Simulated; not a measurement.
# Match the barriers

Saddle point of CH₆FNSi, singlet (CH₆FNSi ([CH3][SiH]([NH2])[F]) → CH₅NSi ([CH3][SiH][NH]) + HF; bonds formed: F2–H4; bonds broken: Si1–F2, N3–H4), PBE0-D4/def2-TZVP structure:

Si1  (-0.377, 0.563, -0.023)
F2  (1.913, 0.258, -0.654)
N3  (-0.421, 0.354, -1.621)
H4  (1.208, 0.213, -1.350)
H5  (-0.542, 1.859, 0.691)
C6  (-0.291, -0.873, 1.122)
H7  (-0.651, 1.117, -2.243)
H8  (0.462, -0.702, 1.894)
H9  (-0.044, -1.779, 0.567)
H10  (-1.257, -1.011, 1.617)
(Å)

Basis: def2-TZVPP, with def2-QZVPP for the basis limit; cores frozen in the correlated methods. Extrapolation: Hartree–Fock as exp(−7.88 √X), correlation as X^−2.97. Four methods, as single points on the PBE0-D4 structures, gave these electronic barriers from the start structure: 306.5, 332.9, 339.4, 397.6 kJ/mol.

Problem. The methods were, in alphabetical order, BLYP-D4, HF, MP2, r2SCAN-D4. Which gave which? (Judge from chemistry; the calculation decides.)

Solution. By the calculation: BLYP-D4 306.5; r2SCAN-D4 332.9; MP2 339.4; HF 397.6 kJ/mol. For comparison, CCSD(T) at an estimated basis limit (MP2 extrapolated from triple and quadruple zeta, plus CCSD(T) − MP2 in triple zeta) gives 343.5 kJ/mol.

The T1 diagnostic stays at or below 0.016.

Labels in which every atom is bracketed show which atoms are joined, not bond orders.

For scale, one of the runs: CCSD(T)/def2-TZVPP, 219 basis functions, launched by `dft run in.yaml --threads 4 --pin off --events-out ev --progress --plain --max-ram 9574MiB`. The run took 70 s on 4 CPU threads of an Arm Neoverse V1 (shared host), with 3.4 GiB of host memory at its peak.
